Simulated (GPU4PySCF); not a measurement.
Al2(mu-NH2)2(OMe)4 (C₄H₁₆Al₂N₂O₄), SMILES C[O][Al]([O]C)[NH2].[Al]([O]C)([O]C)[NH2] (of the two monomers; the molecule is their bridged dimer), neutral, multiplicity 1. Atoms are numbered in the order given.

```xyz
28

Al     1.3080     0.0804    -0.4701
Al    -1.3102    -0.0746     0.4711
N      0.0289     1.3185     0.3013
H     -0.2408     2.0680    -0.3281
H      0.3176     1.7444     1.1748
O      2.5757    -0.3393     0.5874
C      3.8551     0.1666     0.8507
H      4.3107     0.6327    -0.0317
H      3.8288     0.9183     1.6490
H      4.5153    -0.6421     1.1791
O      1.5710     0.5908    -2.0739
C      2.4257     0.1960    -3.1111
H      2.6284     1.0457    -3.7702
H      3.3886    -0.1769    -2.7406
H      1.9735    -0.5961    -3.7205
N     -0.0328    -1.3121    -0.3046
H     -0.3224    -1.7345    -1.1795
H      0.2374    -2.0639     0.3218
O     -1.5647    -0.5847     2.0763
C     -2.4223    -0.1979     3.1140
H     -1.9793     0.6017     3.7202
H     -3.3907     0.1613     2.7441
H     -2.6128    -1.0483     3.7760
O     -2.5835     0.3431    -0.5808
C     -3.8509    -0.1855    -0.8579
H     -4.5193     0.6105    -1.2004
H     -3.8023    -0.9417    -1.6510
H     -4.3107    -0.6531     0.0216
```
Charge 0, spin multiplicity 1.

Geometry: B3LYP-D3(BJ)/def2-TZVP. The isomer is the one that the SMILES or the coordinates give; other isomers of the formula were not compared. The values are those of a single conformer.

Method: TDA-PBE/def2-SVPD in GPU4PySCF.

Vertical excitations. Gas-phase values at a fixed geometry.

| state | energy (eV) | λ (nm) | f | main pairs |
|---|---|---|---|---|
| S1 | 4.92 | 252 | 0.000 | HOMO→LUMO 100 % |
| S2 | 5.02 | 247 | 0.004 | HOMO−1→LUMO 100 % |
| S3 | 5.06 | 245 | 0.000 | HOMO−2→LUMO 100 % |
| S4 | 5.06 | 245 | 0.008 | HOMO−3→LUMO 100 % |
| S5 | 5.09 | 243 | 0.000 | HOMO−4→LUMO 100 % |
| S6 | 5.38 | 230 | 0.016 | HOMO−5→LUMO 100 % |
| S7 | 5.68 | 218 | 0.000 | HOMO−6→LUMO 100 % |
| S8 | 5.75 | 216 | 0.000 | HOMO−7→LUMO 100 % |
| S9 | 5.79 | 214 | 0.000 | HOMO→LUMO+1 99 % |
| S10 | 5.87 | 211 | 0.004 | HOMO→LUMO+2 96 % |
| S11 | 5.87 | 211 | 0.000 | HOMO−1→LUMO+1 99 % |
| S12 | 5.92 | 210 | 0.001 | HOMO−2→LUMO+1 97 % |
| T1 | 4.87 | 254 | 0 | HOMO→LUMO 100 % |
| T2 | 4.97 | 250 | 0 | HOMO−1→LUMO 100 % |
| T3 | 5.01 | 247 | 0 | HOMO−2→LUMO 100 % |
| T4 | 5.01 | 247 | 0 | HOMO−3→LUMO 100 % |
Triplets are in the Tamm–Dancoff approximation.
